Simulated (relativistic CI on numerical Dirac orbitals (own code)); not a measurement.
## Bk3+: 5f valence photoemission

Computed with this model: Dirac-Coulomb-Breit CI, orbitals from a KLI potential per configuration, QED by a radiative potential, multiplet model of photoemission in the sudden approximation, unscaled Slater integrals; configurations [Rn] 5f8 → [Rn] 5f7; 300 K; Lorentzian 0.2 eV and Gaussian 0.3 eV FWHM. Energies are those of the free ion, without screening or charge transfer. The energies are binding energies and can lie tens of eV above those of solids. S is read from ⟨S²⟩ = S(S + 1).

Field parameters in Wybourne normalisation. The field is a parameter set, without covalency.

free ion: ground-state S = 2.82, centroid 37.67 eV. Peaks (eV, height): 33.4 (57), 36.6 (30), 37.7 (100), 39.1 (51), 39.6 (46), 40.3 (28), 40.9 (11).

D3d, B20 = 4020, B40 = -4440, B43 = -3780, B60 = 1610, B63 = 670, B66 = 1660 cm⁻¹: ground-state S = 2.83, centroid 37.70 eV. Peaks (eV, height): 33.7 (49), 36.8 (26), 37.8 (100), 39.2 (40), 39.7 (33), 40.5 (13), 41.1 (8).

Strongest unbroadened transitions for free ion:

```tsv
Energy (eV)	Relative strength
33.44	90.6
36.61	39.5
37.02	17.6
37.18	3.5
37.41	7.8
37.59	100.0
37.65	6.4
37.77	14.3
37.80	38.8
37.95	37.7
38.33	8.9
39.04	62.5
39.16	10.4
39.53	28.4
39.69	35.6
40.29	36.7
40.91	12.2
41.78	3.2
```
